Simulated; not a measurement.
The gradient vanishes at this geometry of [BH3]+.

```xyz
4

B     -0.3039     0.0000     0.0000
H     -0.4880     0.0000     1.1672
H     -0.4880     0.0000    -1.1672
H      1.2799     0.0000     0.0000
```
Charge +1, spin multiplicity 2.

Is this stationary point a minimum or a saddle point for Hartree-Fock/cc-pVDZ, unrestricted? Give the evidence from the Hessian.

Minimum. Vibrational wavenumbers (cm⁻¹): 486, 863, 1010, 1040, 2758, 3015. At this point <S²> = 0.76.
